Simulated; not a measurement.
`O=[C]1[O][GeH2]1` → C• + Ge• + 2 H• + 2 O•  (atomization)

Gas-phase electronic energies from the program, PBE0-D4/def2-TZVP geometries. CCSD(T)/CBS adds triple-zeta CCSD(T) − MP2 to the extrapolated MP2 energy (def2 sets, frozen cores). This one scheme is used for every species, atoms too. DFT in def2-TZVPP. Open shells (•) are unrestricted, without spin–orbit coupling. Spin–orbit coupling would lower the free atoms: a little for C, O; clearly for Ge. For Ge outer-core shells are correlated without core-valence functions, so the limit isn't a true one: a few kJ/mol of doubt a bond, and 10 to 20 or more in all where bonds break to atoms. Scalar relativity is left out up to krypton.

| level | ΔE (kcal/mol) |
| --- | --- |
| r2SCANh-D4 | 528.7 |
| BHLYP-D4 | 489.9 |
| ωB97M-V | 528.0 |
| MP2/CBS(def2) | 552.1 |

(1) What does CCSD(T)/CBS give? (Estimate.)

Largest T1 diagnostic among the species: 0.019.

Results:

(1) The program gave: +530.0 kcal/mol. The listed levels differ from it by -1.3, -40.1, -2.0, 22.1 kcal/mol.

In def2-TZVPP, CCSD(T) changes the Hartree–Fock value by +193.3 kcal/mol (the triples alone add +17.6 kcal/mol) and MP2 changes it by +215.5 kcal/mol; breaking electron pairs costs correlation energy, which Hartree–Fock lacks. From BLYP to BHLYP (50 % exact exchange), in def2-TZVPP and without D4, ΔE moves by −48.1 kcal/mol: exact exchange takes away binding that semilocal exchange gives to molecules.

For atomizations the MP2-based limit and the directly extrapolated one differ by several kJ/mol either way, and by 10 to 25 for some Ge, Se and Sn compounds, so smaller differences from it don't rank the levels.

Wall-clock times of runs on species here (6 atoms): BHLYP-D4/def2-TZVPP single point, 6 s; PBE0-D4/def2-TZVPP single point, 6 s; B97M-V/def2-TZVPP single point, 12 s; wB97M-V/def2-TZVPP single point, 18 s; CCSD(T)/def2-TZVPP single point, 96 s; PBE0-D4/def2-TZVP vibrational analysis, 3.4 min. They ran on 2 threads of Intel Xeon at 2.5 GHz. The hosts were shared with other jobs. The program was a development build.
